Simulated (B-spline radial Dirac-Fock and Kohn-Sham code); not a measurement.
# Fm⁵⁺: photoemission with Cr Kα (5414.7 eV) photons

System: fermium as Fm⁵⁺ in the configuration 1s2 2s2 2p6 3s2 3p6 3d10 4s2 4p6 4d10 4f14 5s2 5p6 5d10 5f9 6s2 6p6.

Method: the independent-particle Dirac-Slater model, thresholds from Dirac-Fock. Computed with a B-spline atomic structure program. The asymmetry parameter β is from the dipole term alone. Kinetic energies are from the vacuum level. Open shells are spread statistically over j, without multiplet splitting.

```csv
subshell,electrons,binding (eV),kinetic (eV),σ (kb),β
3d3/2,4,4833.5,581.2,97.6,0.57
3d5/2,6,4573.2,841.5,131,0.89
4s,2,2037.4,3377.3,5.08,1.61
4p1/2,2,1838.0,3576.7,6.47,1.62
4p3/2,4,1462.9,3951.8,16.7,1.58
4d3/2,4,1150.1,4264.6,17.8,1.36
4d5/2,6,1083.4,4331.3,23.9,1.37
4f5/2,6,669.8,4744.9,8.56,1.05
4f7/2,8,651.9,4762.8,10.4,1.02
5s,2,534.8,4879.9,1.57,1.65
5p1/2,2,450.7,4964.0,1.87,1.71
5p3/2,4,354.7,5060.0,4.40,1.66
5d3/2,4,229.0,5185.7,3.80,1.43
5d5/2,6,214.5,5200.2,5.01,1.41
5f5/2,3.86,77.21,5337.5,0.766,1.06
5f7/2,5.14,74.90,5339.8,0.919,1.02
6s,2,132.7,5282.0,0.361,1.66
6p1/2,2,103.4,5311.3,0.379,1.72
6p3/2,4,84.59,5330.1,0.825,1.67
```

Branching ratios of the spin-orbit partners (statistical value in brackets): 3d 1.34 (1.50), 4p 2.58 (2.00), 4d 1.34 (1.50), 4f 1.22 (1.33), 5p 2.35 (2.00), 5d 1.32 (1.50), 5f 1.20 (1.33), 6p 2.18 (2.00).
